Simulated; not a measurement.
Consider the redistribution: `[Se]=C[TeH]` + `[CH3][In]([OH])[F]` → `[CH3][In]([F])[TeH]` + `OC=[Se]`.

Program: an electronic-structure code. Geometries: PBE0-D4/def2-TZVP. ΔE: electronic, gas phase. CCSD(T)/CBS is the MP2 limit (def2-TZVPP, def2-QZVPP) plus CCSD(T) − MP2 in def2-TZVPP, frozen cores. DFT in def2-TZVPP. Elements past krypton have def2 core potentials. For In, Se, Te outer-core shells are correlated without core-valence functions, which leaves a few kJ/mol of doubt a bond. Scalar relativity is left out up to krypton. Each species was taken in one conformer, which may not be the lowest.

`[Se]=C[TeH]`:

Z-matrix (Å, degrees):
```
C
Se 1 1.756
Te 1 2.061 2 124.9
H 1 1.088 2 121.3 3 180.0
H 3 1.663 1 94.5 2 180.0
```

`[CH3][In]([OH])[F]`:

Cartesian coordinates in Å:
```
C -0.716 -0.049 -1.173
In 0.681 -0.086 0.429
O 0.617 0.302 2.363
F 2.522 -0.614 0.049
H -1.092 0.965 -1.308
H -0.210 -0.379 -2.079
H -1.550 -0.713 -0.950
H -0.251 0.575 2.670
```

`[CH3][In]([F])[TeH]`:

Z-matrix (Å, degrees):
```
C
In 1 2.133
H 1 1.089 2 111.0
H 1 1.090 2 108.5 3 120.9
H 1 1.090 2 108.4 3 -121.0
F 2 1.964 1 114.2 3 177.5
Te 2 2.676 1 136.4 3 -2.6
H 7 1.657 2 88.6 1 -179.9
```

`OC=[Se]`:

Z-matrix (Å, degrees):
```
C
O 1 1.326
Se 1 1.753 2 123.9
H 1 1.092 2 114.6 3 180.0
H 2 0.965 1 110.3 3 -180.0
```

| level | ΔE (kJ/mol) | difference from CCSD(T)/CBS |
| --- | --- | --- |
| LDA (SPW92) | -101.7 | -25.8 |
| revPBE-D4 | -79.7 | -3.8 |
| BLYP-D4 | -74.6 | 1.3 |
| PBE0-D4 | -97.2 | -21.3 |
| CAM-B3LYP-D4 | -92.0 | -16.1 |
| ωB97M-V | -93.8 | -17.9 |
| revPBE | -83.8 | -7.9 |
| MP2/def2-TZVPP | -72.6 | 3.3 |
| CCSD/def2-TZVPP | -82.6 | -6.7 |
| SCS-MP2/def2-QZVPP | -70.0 | 5.9 |
| CCSD(T)/CBS | -75.9 | 0 |

Largest T1 diagnostic among the species: 0.017.

From PBE to PBE0 (25 % exact exchange), in def2-TZVPP and without D4, ΔE moves by −11.0 kJ/mol. The D4 term adds +3.0 kJ/mol with B3LYP and +1.3 kJ/mol with PBE0; it sums over pairs of atoms, weighted by their polarisabilities, and B3LYP, whose exchange is more repulsive, gets the larger term.

B3LYP here is the variant with VWN-RPA as its local correlation; programs differ in this.

CCSD(T)/CBS has its own doubt, a few kJ/mol and more with outer-core shells, so smaller differences from it don't rank the levels.

Wall-clock times of runs on species here (5 to 8 atoms): revPBE-D4/def2-TZVPP single point (4 runs), 1.2 to 2.4 s each; PBE-D4/def2-TZVPP single point (4 runs), 1.4 to 3 s each; CAM-B3LYP-D4/def2-TZVPP single point (4 runs), 1.7 to 3.8 s each; wB97M-V/def2-TZVPP single point (4 runs), 6.5 to 13 s each; PBE0-D4/def2-TZVP relaxation (4 runs), 13 to 29 s each; CCSD(T)/def2-TZVPP single point (4 runs), 21 s to 3.2 min each. They ran on 2 to 4 threads of Arm Neoverse V2 (where recorded). Some hosts were shared, so the times are rough. The program was a development build.
